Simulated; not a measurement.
`CCB(Cl)Cl`. The species carries charge 0 and has multiplicity 1. Geometry: relaxed with PBE0-D4/def2-TZVP. It is one conformer, not always the lowest.

```xyz
10

C     0.647    1.086    0.002
C    -0.271   -0.017    0.508
B    -0.517   -1.237   -0.427
Cl    0.211   -1.371   -2.011
Cl   -1.561   -2.543    0.100
H     0.266    1.527   -0.922
H     1.647    0.704   -0.212
H     0.745    1.886    0.739
H    -1.261    0.385    0.763
H     0.094   -0.422    1.461
```

Problem. What is the dipole moment at r2SCAN/def2-TZVPP? (Best estimate.)

Solution. Computed: 1.50 D, with components (0.29, 1.21, 0.84) D in this frame, pointing from negative to positive charge.

Problem. And with PBE, B3LYP, ωB97M-V? (Estimate.)

Solution. Computed: PBE 1.40 D, B3LYP 1.45 D, ωB97M-V 1.45 D.

Problem. Give the Mulliken charges with r2SCAN, B3LYP, PBE in def2-TZVPP. (Best estimate.)

Solution. The calculation gave: 
```tsv
atom	r2SCAN	B3LYP	PBE
C1	-0.11	-0.22	-0.23
C2	-0.12	-0.17	-0.20
B3	0.24	0.22	0.20
Cl4	-0.13	-0.13	-0.11
Cl5	-0.13	-0.13	-0.11
H6	0.05	0.08	0.09
H7	0.05	0.08	0.09
H8	0.04	0.09	0.09
H9	0.05	0.09	0.10
H10	0.06	0.09	0.10
```

B3LYP here is the variant with VWN-RPA as its local correlation; programs differ in this.

Wall-clock times of runs on this molecule (10 atoms): PBE0-D4/def2-TZVPP single point, 3.2 s; B97M-V/def2-TZVPP single point, 8.5 s; wB97M-V/def2-TZVPP single point, 12 s; PBE0-D4/def2-TZVP relaxation, 32 s; PBE0-D4/def2-TZVP vibrational analysis, 2.4 min. They ran on 4 threads of Arm Neoverse V1. The hosts were shared with other jobs. The program was a development build.
